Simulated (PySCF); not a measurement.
## Simulated characterisation data

Method: GIAO PBE0/pcSseg-1 shieldings, structure optimised with GFN2-xTB, in PySCF (equivalent nuclei averaged, isolated molecule, no relativistic terms, one computed conformer).

δ = σ(ref) − σ, references computed at the same level: ¹H and ¹³C against TMS. Where no couplings were computed, multiplicities follow the n + 1 count of equivalent neighbours, and m marks all less simple cases (inequivalent or close neighbours, rings, F or P nearby). Shifts are as computed. Against solution values, carbons near 30 ppm lie about +3 ppm off and those near 130 ppm about +5 ppm; carbons on Cl a further +6 ppm. Of 1309 compounds with measured shifts, 239 miss one by over three times the rms of a fit or turn the order of signals round; such compounds aren't used in these exercises. Carbons bonded to Cl come out too deshielded.

**1.** SMILES CC#C[Si@H]1[SiH2][C@H](C)[SiH2]1, C5H12Si3. ¹H NMR (400 MHz, computed): δ 5.15 (m, 1H), 4.73 (m, 2H), 4.32 (m, 2H), 2.10 (s, 3H), 1.61 (m, 1H), 1.41 (d, 3H). ¹³C{¹H} NMR (computed): δ 120.0, 78.0, 21.8, 9.4, 6.7.

**2.** SMILES C(=C\COC)/Cl, C4H7ClO. ¹H NMR (400 MHz, computed): δ 6.36 (d, 1H), 5.96 (m, 1H), 4.10 (d, 2H), 3.59 (s, 3H). ¹³C{¹H} NMR (computed): δ 136.6, 131.0, 76.1, 61.4.

Cost: of two timed runs behind this (PBE0/pcSseg-1 NMR shielding; inputs of 13 to 20 atoms), the shorter took 12 s of wall time and the longer 82 s, on one thread of AMD EPYC 7R13 or Arm Neoverse N1. The hosts were shared, so the times are rough.
